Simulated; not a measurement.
`[CH3][AlH][SiH2][SbH2]` + ethane → `CC[SiH2][SbH2]` + `[CH3][AlH2]`  (formal exchange of groups at the Si–Al bond)

Calculated with an electronic-structure code (gas phase, PBE0-D4/def2-TZVP geometries, no zero-point term in ΔE). CBS: MP2 limit from def2 TZ/QZ plus the TZ coupled-cluster correction, frozen cores. This one scheme is used for every species. DFT in def2-TZVPP. B3LYP here is the variant with VWN-RPA as its local correlation; programs differ in this. Elements past krypton have def2 core potentials. For Sb outer-core shells are correlated without core-valence functions, which leaves a few kJ/mol of doubt a bond. Each species was taken in one conformer, which may not be the lowest.

`[CH3][AlH][SiH2][SbH2]`:

Cartesian coordinates in Å:
```
C 1.094 -0.683 1.522
Al -0.547 -0.757 0.461
Si -1.445 1.262 -0.509
Sb 0.054 0.323 -2.446
H 1.719 -1.565 1.362
H 1.689 0.205 1.293
H 0.847 -0.646 2.589
H -1.435 -2.058 0.249
H -2.813 1.368 -1.085
H -0.915 2.627 -0.250
H 0.315 -1.108 -1.450
H 1.436 1.033 -1.736
```

`CC`:

```xyz
8

C     0.538    0.375    0.383
C    -0.538   -0.375   -0.383
H     0.163    0.744    1.340
H     1.398   -0.266    0.593
H     0.902    1.237   -0.182
H    -0.163   -0.744   -1.340
H    -1.398    0.266   -0.593
H    -0.902   -1.237    0.181
```

`CC[SiH2][SbH2]`:

Cartesian coordinates in Å:
```
C 0.394 0.860 -1.459
C -0.569 -0.268 -1.105
Si -0.826 -0.495 0.744
Sb 1.415 -1.057 1.892
H 0.491 0.980 -2.541
H 0.055 1.817 -1.051
H 1.394 0.675 -1.059
H -0.215 -1.219 -1.520
H -1.551 -0.087 -1.555
H -1.750 -1.635 1.002
H -1.429 0.734 1.331
H 0.700 -0.889 3.434
H 1.890 0.585 1.886
```

`[CH3][AlH2]`:

```xyz
7

C     0.109   -0.557   -0.692
Al   -0.097    0.654    0.823
H     0.478   -1.542   -0.395
H    -0.866   -0.717   -1.169
H     0.772   -0.155   -1.463
H    -0.408    0.089    2.276
H     0.011    2.228    0.621
```

CCSD(T)/CBS gives +9.8 kcal/mol.

Q: Another level gave +2.9 kcal/mol. Which?
A. HF/def2-TZVPP
B. PBE0-D4/def2-TZVPP
C. B3LYP/def2-TZVPP
D. SCS-MP2/def2-TZVPP

A: A. HF/def2-TZVPP 2.9, B3LYP 8.8, PBE0-D4 12.7, SCS-MP2/def2-TZVPP 7.2 kcal/mol.

Largest T1 diagnostic among the species: 0.014.

From PBE to PBE0 (25 % exact exchange), in def2-TZVPP and without D4, ΔE moves by −1.5 kcal/mol. In def2-TZVPP, CCSD(T) changes the Hartree–Fock value by +6.6 kcal/mol (the triples alone add +1.3 kcal/mol) and MP2 changes it by +5.5 kcal/mol.

CCSD(T)/CBS has its own doubt, a few kJ/mol and more with outer-core shells, so smaller differences from it don't rank the levels.

Wall times of runs on species here (7 to 13 atoms): PBE0-D4/def2-TZVPP single point (4 runs), 0.65 to 4.4 s each; PBE0-D4/def2-TZVP relaxation (4 runs), 2.7 to 34 s each; PBE0-D4/def2-TZVP vibrational analysis (3 runs), 20 s to 3.7 min each; CCSD(T)/def2-TZVPP single point (4 runs), 6 s to 4.8 min each. They ran on 2 to 4 threads of Arm Neoverse V1 or Intel Xeon Platinum 8581C (where recorded). Some hosts were shared with other jobs. The program was a development build.
